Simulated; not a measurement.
Input (RI-MP2/aug-cc-pV(Q+d)Z):
A basis named .json is the Basis Set Exchange file of that set.

Input:
```yaml
crystal:
  periodic: [false, false, false]
  atoms:
    - {symbol: Si, position_ang: [0.85940154, -0.21254147, 0.82318077]}
    - {symbol: H, position_ang: [1.90355144, -0.47605547, -0.29003220]}
    - {symbol: Cl, position_ang: [-0.81971605, 0.20303742, -0.66085286]}
basis:
  gaussian:
    orbitals: aug-cc-pV_Q+d_Z.json
    fitting: {mean_field: def2-universal-jkfit, correlation: aug-cc-pVQZ-RIFIT.json}
total_charge: -1
magnetization: {spin_polarized: true, initial_magnetization: 1}
correlation: {method: mp2, electrons: outside_noble_gas}
```

End of the output:

```
integrals: 0.16 GiB planned
274 factors; integrals over basis functions are off by at most 6.7e0 eV
468 factors; integrals over basis functions are off by at most 7.4e-1 eV
mean field: 0.56 GiB planned
mean field evaluation 1: about -20382.0742 eV, gradient 1.2e1 eV
mean field evaluation 2: about -20383.1639 eV, gradient 6.1e0 eV
mean field evaluation 4: about -20383.4414 eV, gradient 7.3e-1 eV
mean field evaluation 8: about -20383.4668 eV, gradient 1.4e-6 eV
mean field -20383.46676258 eV, -749.0785871150 hartree, gradient 1.4e-6 eV, S^2 0.782420; 0 other end points of the search recorded, 0 dependent functions left out
10 core orbitals not correlated
reference -20383.46676258 eV, -749.0785871150 hartree; 7, 6 occupied and 207, 208 virtual orbitals, 468 factors
second order -8.99796713 eV of doubles, -0.00000000 eV of singles
Total energy: -20392.46472971 eV, -749.4092563079 hartree
```
